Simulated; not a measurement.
Cf LXXVII, configuration [Ne] 3s2 3p5 3d4 4f1 (not the ground configuration).

All-electron calculation, scalar-relativistic Kohn-Sham, LDA (Slater exchange, Perdew-Zunger correlation), spin-polarised, spherical densities, point nucleus; open shells are filled with parallel spins first (spin-orbit coupling, left out, can overturn this in heavy ions). Program: a radial shooting solver on a logarithmic mesh with Libxc functionals.

Energy parts (eV):
| part | energy |
|---|---|
| total | -708245.97 |
| kinetic | 894069.67 |
| electron-nucleus | -1668997.22 |
| Hartree | 74144.43 |
| exchange-correlation | -7462.85 |

Orbitals (lengths in bohr, moments of r in powers of bohr; <r^-3> diverges for s and p1/2):
| orbital | occ. | eigenvalue (eV) | <r^4> | <r^-3> |
|---|---|---|---|---|
| 1s up | 1 | -142146.8 | 1.379e-07 | - |
| 1s down | 1 | -142140.4 | 1.378e-07 | - |
| 2s up | 1 | -32247.50 | 0.00001782 | - |
| 2s down | 1 | -32215.99 | 0.00001777 | - |
| 2p up | 3 | -27306.65 | 0.00001724 | 63320 |
| 2p down | 3 | -27276.73 | 0.00001718 | 63420 |
| 3s up | 1 | -12304.52 | 0.0005342 | - |
| 3s down | 1 | -12253.65 | 0.0005362 | - |
| 3p up | 3 | -10909.62 | 0.0006312 | 17680 |
| 3p down | 2 | -10860.09 | 0.0006342 | 17610 |
| 3d up | 4 | -9973.900 | 0.0004465 | 1886 |
| 3d down | 0 | -9919.090 | 0.0004493 | 1885 |
| 4f up | 1 | -5164.103 | 0.004505 | 209.6 |
| 4f down | 0 | -5128.890 | 0.004579 | 207.3 |

The highest occupied level is 4f up at -5164.1 eV. The configuration is held as typed, so some empty levels lie below it. The density falls to 0.001 e/bohr^3 at r = 0.60 bohr. Summed over all electrons, <r^2> = 0.2845 bohr^2, which gives a Langevin (diamagnetic) susceptibility term of -0.225 x 10^-6 cm^3/mol.

Run time: the run behind this took 0.13 s of wall time on one thread (processor not recorded).
